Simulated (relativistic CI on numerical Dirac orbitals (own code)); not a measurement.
Mc XCII: sensitivity of the levels to the model

Base calculation: Dirac-Coulomb-Breit CI, separate exchange-only KLI orbitals for each configuration, QED by a radiative potential, unscaled Slater integrals.

Configurations in the expansion (outside the closed core [Ne]): 3s2 3p6 3d6, 3s2 3p5 3d7, 3s2 3p4 3d8, 3s 3p6 3d7, 3p6 3d8, 3s2 3p6 3d5 4s, 3s 3p5 3d8, 3s2 3p6 3d5 4p, 3s2 3p6 3d5 4d, 3s2 3p4 3d7 4s, 3s2 3p5 3d6 4s, 3s2 3p6 3d5 4f, 3s2 3p6 3d4 4s2, 3s2 3p4 3d7 4p, 3s2 3p5 3d6 4p, 3s2 3p6 3d4 4s 4p, 3s2 3p4 3d7 4d, 3s2 3p6 3d5 5s, 3s2 3p5 3d5 4s2, 3s2 3p5 3d6 4d, 3s 3p6 3d6 4s, 3s2 3p6 3d5 6s, 3s 3p6 3d5 4s2, 3p6 3d7 4s, 3p6 3d7 4p, 3p6 3d6 4s2. Levels of other configurations are missing.

Variants: (1) valence Slater integrals scaled by 0.9; (2) Breit term removed; (3) only the first configuration. Shifts of the energy above 3s2 3p6 3d6 3F_4, in eV, for the lowest level and the first level of each name with at least 55 % of one term (blank where a level changes its place among those of its configuration and J or its character, or is not in the variant):

```csv
Level,Base,Δ(1),Δ(2),Δ(3)
3s2 3p6 3d6 3F_4,0.00,0.00,0.00,0.00
3s2 3p6 3d6 3P_0,56.00,-4.52,-7.53,+2.13
3s2 3p6 3d6 3H_6,552.59,-0.65,+17.51,-1.60
3s2 3p6 3d6 3G_5,555.07,-0.50,+13.63,-1.30
3s2 3p6 3d6 3F_3,603.79,-4.53,+6.61,+0.24
3s2 3p6 3d6 3P_1,605.59,-4.25,+2.57,+0.46
3s2 3p6 3d6 5D_2,1099.85,+1.77,+12.93,-1.11
3s2 3p6 3d6 5D_0,1104.35,+1.47,+11.07,-0.87
3s2 3p6 3d6 3H_5,1110.83,-0.34,+22.23,-1.76
3s2 3p6 3d6 1I_6,1112.84,-1.05,+27.05,-2.02
3s2 3p5 3d7 3P°_0,1156.54,+4.88,+8.67,
3s2 3p5 3d7 3F°_4,1184.85,+2.02,+9.77,
3s2 3p6 3d6 1S_0,1231.78,-10.91,+8.81,+1.71
3s2 3p5 3d7 5G°_5,1690.30,+5.53,+22.43,
```

At this charge energies of transitions that change n are usually good to better than 1 %, and those within a shell (Δn = 0) to a few per cent.

Ionisation energy from the two ground configurations alone: base 14025.3 eV; Breit term removed 14036.3 eV.

LS names give the leading component of a level, which can be under half, so a name can repeat, a term be missing and a line seem to break the LS rules.

Time and hardware: 4 timed runs behind this took 0.08 to 22 s of wall time each, on one thread (processor not recorded).
